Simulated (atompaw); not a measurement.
## PBEsol PAW (atompaw) dataset for Mg, scalar-relativistic all-electron reference.

```
Element                 : Mg (Z = 12)
Generator               : atompaw 4.2.0.5
Type                    : PAW
Functional              : PBEsol
Relativity              : scalar-relativistic
Frozen core             : [He]
Valence charge          : 10
Reference configuration : 2s2 2p6 3s0 3p0 (charge +2)
Partial waves           : 2s (bound): rc 0.70 bohr; 3s (bound, empty): rc 1.10 bohr; 2p (bound): rc 0.95 bohr; 3p (bound, empty): rc 1.20 bohr; 3d channel at 0.1 Ry: rc 1.20 bohr; 3d channel at 1.7 Ry: rc 0.95 bohr
Local potential         : troulliermartins scheme with l = 3 at 0 Ry, radius 1.15 bohr
Core correction         : smooth core density matched at 0.95 bohr
Augmentation charge     : sinc compensation charge, radius 0.95 bohr; PAW radius 1.20 bohr; waves and projectors: custom polynom vanderbiltortho
```

All-electron outer shells of the reference configuration (PBEsol, scalar-relativistic, ld1.x):

```tsv
shell	level (eV)	outermost node (bohr)	outermost maximum (bohr)
2s	-99.66	0.18	0.55
2p	-66.58	–	0.48
3s	-18.04	0.88	2.15
3p	-12.72	0.91	2.50
```

What the tests gave:

```json
{
 "Cutoffs needed": "120 Ry and 160 Ry (the cutoffs (Ry, on a coarse ladder) from which the occupation-weighted sum of valence levels, in a spherical-Bessel basis at the reference potential, stays within 10 and 1 mRy of its value at 400 Ry)",
 "Ghost test": "no extra level below or beside the all-electron valence levels (s, p, d, f tested) (spherical-Bessel basis up to 400 Ry, 20 bohr box)",
 "Lowest eigenvalue of the overlap operator": "0.22 (d channel)",
 "Overlap eigenvalues printed by atompaw (projector basis)": "1.16, 1.23, 1.9, 243, 792, 1.07e+04",
 "Share of each valence orbital outside the PAW sphere": "2s 7 %, 3s 95 %, 2p 9 %, 3p 96 %"
}
```

Generation and tests took about 1.2 s on one core of a shared server CPU.
